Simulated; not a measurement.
Which isomer of AlB2H3N gives these data?

These gas-phase data were calculated for one isomer of AlB2H3N at BLYP-D3(BJ)/def2-SVP (harmonic, unscaled wavenumbers; equilibrium rotational constants with average atomic masses):

| Item | Value |
| --- | --- |
| rotational constants | 125.3, 2.526, 2.519 GHz |
| all wavenumbers above 1500 cm⁻¹ | 2793, 2601, 2486, 1790 |

Candidates:

(1) `BB=[N][AlH]`, a doublet
(2) `B=[N][Al][BH2]`, a doublet

Which structure fits?

Candidate (2). 3 modes lie between 2350 and 2900 cm⁻¹, one for each B–H bond, while (1) has 2.

The same quantities for all candidates:

```
     rotational constants (GHz)  wavenumbers above 1500 cm⁻¹  E above the lowest, BLYP-D3(BJ)/def2-SVP (kcal/mol)
(1)          125.7, 2.19, 2.187       2593, 2513, 1823, 1766                                                  0.5
(2)         125.3, 2.526, 2.519       2793, 2601, 2486, 1790                                                  0.0
```

Each candidate is one conformer. Open shells are spin-unrestricted. Programs: an electronic-structure code.

Cost: 4 timed runs behind this (inputs of 7 atoms) needed 27 to 70 s of wall time each, on one thread of Arm Neoverse V1. Launch command: `dft run input.yaml --threads 1 --pin off --max-ram 2610MiB --events-out events.jsonl --progress --plain --runs-dir runs`. The hosts were shared, so the times are rough. The program was a development build.
